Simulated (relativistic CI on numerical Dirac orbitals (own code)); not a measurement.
## Ac²⁷⁺: sensitivity of the levels to the model

Base calculation: Dirac-Coulomb-Breit CI, separate exchange-only KLI orbitals for each configuration, model QED, unscaled Slater integrals.

CI space (outside the closed core [Kr] 4d10): 4f¹⁴5s², 4f¹⁴5s5p, 4f¹⁴5s5d, 4f¹³5s²5p, 4f¹⁴5s5f, 4f¹⁴5p5d, 4f¹⁴5s5g, 4f¹³5s²5d, 4f¹⁴5s6s, 4f¹⁴5s6p, 4f¹⁴5p5g, 4f¹⁴5d5f, 4f¹³5s²5f, 4f¹³5s²6s, 4f¹⁴5s6d, 4f¹³5s²6p, 4f¹⁴5p², 4f¹³5p³, 4f¹³5p²5d, 4f¹⁴5d², 4f¹³5p5d², 4f¹³5d³, 4f¹⁴5f², 4f¹³5p5f², 4f¹³5d5f², 4f¹⁴5p5f, 4f¹³5p²5f, 4f¹³5p5d5f, 4f¹⁴5g², 4f¹³5p5g², 4f¹³5d5g², 4f¹⁴5d5g, 4f¹³5p5d5g, 4f¹³5d²5g. Double excitations out of closed p, d and f shells are left out; levels of such configurations are missing from the list, as are those of other unlisted configurations, and high levels can miss mixing partners. These lack a partner that the ground configuration has and come out too high: 4f¹³5s²6s, 4f¹³5s²6p, 4f¹³5s²5f.

Variants: (1) one mean potential for all configurations. Shifts of the energy above 4f¹⁴5s² ¹S0, in cm⁻¹, for the lowest level and the first level of each name with at least 55 % of one term (blank where a level changes its place among those of its configuration and J or its character, or is not in the variant):

```tsv
Level	Base	Δ(1)
4f¹⁴5s² ¹S0	0	0
4f¹⁴5s5p ³P°0	437154	-52
4f¹⁴5s5p ³P°1	473115	-44
4f¹⁴5s5p ³P°2	899472	-49
4f¹⁴5s5p ¹P°1	982372	-11
4f¹⁴5p² ³P0	998041	+173
4f¹³5s²5p ³D3	1317074	+12869
4f¹³5s²5p ³G3	1389786	+13897
4f¹⁴5p² ³P1	1424894	+272
4f¹⁴5p² ¹D2	1432698	+304
4f¹⁴5s5d ³D1	1706725	+127
4f¹⁴5s5d ³D2	1720628	+128
4f¹³5s²5p ³G5	1776950	+14883
4f¹³5s²5p ³F4	1800508	+15072
```

At this charge energies of transitions that change n are usually good to better than 1 %, and those within a shell (Δn = 0) to a few per cent.

Ionisation energy from the two ground configurations alone: base 889.089 eV. The NIST ASD value (theoretical) is 920 eV. The gap of more than 2 % comes from missing correlation, or from a tabulated value that is itself an estimate.

LS names give the leading component of a level, which can be under half, so a name can repeat, a term be missing and a line seem to break the LS rules.

Of two timed runs behind this, the shorter took 12 s of wall time and the longer 15 s, on one thread of Intel Xeon Platinum 8375C (Ice Lake). The hosts were shared with other jobs, which can slow a run.
